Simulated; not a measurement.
Consider the formal exchange of groups at a C–Si bond: `O=[C]([SiH3])[GaH2]` + CH₄ → `C[C](=O)[GaH2]` + SiH₄.

Computed with an electronic-structure code on PBE0-D4/def2-TZVP structures; ΔE is electronic, products minus reactants. CBS: MP2 limit from def2 TZ/QZ plus the TZ coupled-cluster correction, frozen cores. This one scheme is used for every species. DFT in def2-TZVPP. For Ga outer-core shells are correlated without core-valence functions, which leaves a few kJ/mol of doubt a bond. Scalar relativity is left out up to krypton.

```
             level  ΔE (kJ/mol)  difference from CCSD(T)/CBS
         r2SCAN-D4         -6.0                          0.6
            B97M-V         -7.1                         -0.5
           PBE0-D4         -8.0                         -1.4
      CAM-B3LYP-D4         -9.8                         -3.2
      MP2/def2-SVP        -17.4                        -10.8
  CCSD(T)/def2-SVP        -16.1                         -9.5
SCS-MP2/def2-TZVPP        -10.2                         -3.6
SCS-MP2/def2-QZVPP         -9.0                         -2.4
      HF/CBS(def2)        -18.4                        -11.8
    CCSD/CBS(def2)         -8.6                         -2.0
       CCSD(T)/CBS         -6.6                            0
```

Problem. What do rigid-rotor, harmonic-oscillator terms from PBE0-D4/def2-TZVP frequencies (298.15 K, 1 bar) make of the CCSD(T)/CBS value? (Best estimate.)

Solution. The calculation gave: ΔZPE = -1.5 kJ/mol, ΔH = -10.3 kJ/mol, ΔS = -8 J/(mol·K), ΔG = -7.8 kJ/mol.

Largest T1 diagnostic among the species: 0.018.

From PBE to PBE0 (25 % exact exchange), in def2-TZVPP and without D4, ΔE moves by −5.2 kJ/mol. Leaving LDA and LC-ωPBE aside and taking each functional with its dispersion term where it has one, the values, not all of them listed here, spread over 12.7 kJ/mol, from PBE-QIDH to BLYP-D4. LDA lies −8.6 kJ/mol from PBE without D4. In def2-TZVPP, CCSD(T) changes the Hartree–Fock value by +9.9 kJ/mol (the triples alone add +2.0 kJ/mol) and MP2 changes it by +8.7 kJ/mol.

CCSD(T)/CBS has its own doubt, a few kJ/mol and more with outer-core shells, so smaller differences from it don't rank the levels.

Wall-clock times of runs on species here (5 to 9 atoms): BLYP-D4/def2-TZVPP single point (4 runs), 0.25 to 2.5 s each; CAM-B3LYP-D4/def2-TZVPP single point (4 runs), 0.35 to 4.4 s each; r2SCAN-D4/def2-TZVPP single point (4 runs), 0.6 to 6.5 s each; B97M-V/def2-TZVPP single point (4 runs), 1 to 13 s each; CCSD(T)/def2-TZVPP single point (4 runs), 0.55 s to 2.5 min each; PBE0-D4/def2-TZVP vibrational analysis (4 runs), 1.7 s to 2.6 min each. They ran on 2 to 4 threads of Arm Neoverse V2 (where recorded). Some hosts were shared, so the times are rough. The program was a development build.
